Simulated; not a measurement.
Reaction (formal exchange of groups at the Si–S bond): `C=C(F)[SiH2]S` + `CCC[O][AlH2]` → `C=C(F)[SiH2][O][AlH2]` + `CCCS`

Computed with an electronic-structure code on PBE0-D4/def2-TZVP structures; ΔE is electronic, products minus reactants. CCSD(T)/CBS is the MP2 limit (def2-TZVPP, def2-QZVPP) plus CCSD(T) − MP2 in def2-TZVPP, frozen cores. Each species was taken in one conformer, which may not be the lowest. Close contacts that the SMILES don't draw, and that count in the energies: Al···F 2.08 Å in `C=C(F)[SiH2][O][AlH2]`.

| species | HF/CBS(def2) energy (Eh) |
| --- | --- |
| `C=C(F)[SiH2]S` | -864.68107 |
| `CCC[O][AlH2]` | -435.76628 |
| `C=C(F)[SiH2][O][AlH2]` | -784.61990 |
| `CCCS` | -515.86914 |

Work out ΔE.

ΔE = (-784.61990) + (-515.86914) − (-864.68107) − (-435.76628) = -0.04169 Eh = -26.2 kcal/mol. CCSD(T)/CBS gives -27.9 kcal/mol.

Largest T1 diagnostic among the species: 0.013.

From PBE to PBE0 (25 % exact exchange), in def2-TZVPP and without D4, ΔE moves by −1.7 kcal/mol. The D4 term adds −1.6 kcal/mol with B3LYP and −0.8 kcal/mol with PBE0; it sums over pairs of atoms, weighted by their polarisabilities, and B3LYP, whose exchange is more repulsive, gets the larger term. In def2-TZVPP, CCSD(T) changes the Hartree–Fock value by −1.7 kcal/mol (the triples alone add −0.1 kcal/mol) and MP2 changes it by −2.5 kcal/mol.

B3LYP here is the variant with VWN-RPA as its local correlation; programs differ in this.

Wall-clock times of runs on species here (10 to 14 atoms): PBE0-D4/def2-TZVPP single point (4 runs), 1.1 to 4.7 s each; MP2/def2-QZVPP single point (4 runs), 7 to 45 s each; PBE0-D4/def2-TZVP vibrational analysis (3 runs), 54 s to 4.1 min each; CCSD(T)/def2-TZVPP single point (4 runs), 35 s to 6.3 min each. They ran on 4 threads of AMD EPYC 9R45 or Arm Neoverse V1. The hosts were shared, and the program was a development build.
